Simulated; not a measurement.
Results of a calculation; reference values are marked as such.
Hs II, configuration [Rn] 5f14 6d5 7s2. Level of theory: Dirac Kohn-Sham, PBEsol, spin-unpolarised, spherical densities, finite nucleus; open shells fill j = l - 1/2 first; Fermi nuclear charge, rms radius 5.97 fm (estimated from 0.836 A^(1/3) + 0.57 fm) (a radial shooting solver on a logarithmic mesh with Libxc functionals).

Unscreened Slater integrals over Kohn-Sham orbitals (cm^-1). Large and small components are both included.

integral          value
F0(6d5/2,6d5/2)   97607
F2(6d5/2,6d5/2)   51178
F4(6d5/2,6d5/2)   33888
F0(6d5/2,6d3/2)  101030
F2(6d5/2,6d3/2)   52868
G2(6d5/2,6d3/2)   52617
G4(6d5/2,6d3/2)   34909
F0(6d5/2,7s1/2)   83369
G2(6d5/2,7s1/2)   32592
F0(6d5/2,5f7/2)  123810
F2(6d5/2,5f7/2)   34764
F4(6d5/2,5f7/2)   16976
G1(6d5/2,5f7/2)   12687
G3(6d5/2,5f7/2)   10918
G5(6d5/2,5f7/2)  8654.5
F0(6d3/2,6d3/2)  104880
F2(6d3/2,6d3/2)   55188
F0(6d3/2,7s1/2)   85177
G2(6d3/2,7s1/2)   29526
F0(6d3/2,5f7/2)  131800
F2(6d3/2,5f7/2)   39850
G3(6d3/2,5f7/2)   13610
G5(6d3/2,5f7/2)   10688
F0(7s1/2,7s1/2)   75585
F0(7s1/2,5f7/2)   96244
G3(7s1/2,5f7/2)  4299.8
F0(5f7/2,5f7/2)  243780
F2(5f7/2,5f7/2)  123290
F4(5f7/2,5f7/2)   81711
F6(5f7/2,5f7/2)   60517

Run time: the calculation behind this took 0.22 s of wall time on one thread (processor not recorded).
